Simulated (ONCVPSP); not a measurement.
# Cutoff test, boron (B), ONCV

ONCVPSP 4.0.1 input, shortened (lines: element, Z, core and valence counts, functional; n l f; lmax; l rc ep ncon nbas qcut; lloc lpopt rc5 dvloc0; l nproj debl; icmod fcfact rcfact), PBE, scalar-relativistic:

```
  B 5.00    1    2        4      upf
    1    0    2.00
    2    0    2.00
    2    1    1.00
    1
    0    1.05    0.00    3    6    6.90
    1    3.65    0.00    4    7    4.00
    4    3    0.85   -1.00
    0    2    1.50
    1    2    0.40
    3    1.75    1.75
```

Question: For each optimised wave give the share of its norm inside rc, the residual kinetic energy above qcut (Ha) and the cutoffs (Ha) for errors of 10, 1, 0.1 and 0.01 mHa per electron.

Answer:

| wave | norm inside rc | residual KE | 10 mHa | 1 mHa | 0.1 mHa | 0.01 mHa |
| --- | --- | --- | --- | --- | --- | --- |
| 2s | 0.117 | 8.3e-05 | 7.1 | 11.9 | 17.7 | 94.8 |
| s projector 2 | 0.103 | 2.9e-03 | 9.2 | 53.7 | 121.2 | not reached |
| 2p | 0.866 | 1.4e-07 | 3.5 | 4.8 | 5.9 | 6.7 |
| p projector 2 | 0.347 | 4.1e-06 | 4.0 | 5.4 | 6.6 | 7.6 |

The occupied waves need 12 Ha and 18 Ha for 1 and 0.1 mHa. The cutoffs count occupied waves only; projector 2 of the s channel, the hardest unoccupied one, needs 54 Ha at the loose tolerance. Note: ghosts flagged at negative energy: p at -83.9 eV; GHOST(+) flagged for s at 180.8 eV. A true bound ghost makes a file unfit for plane-wave use. Its largest configuration-test error is +493 meV.

The ONCVPSP run behind this needed 2.3 s of wall time on one thread (processor not recorded).
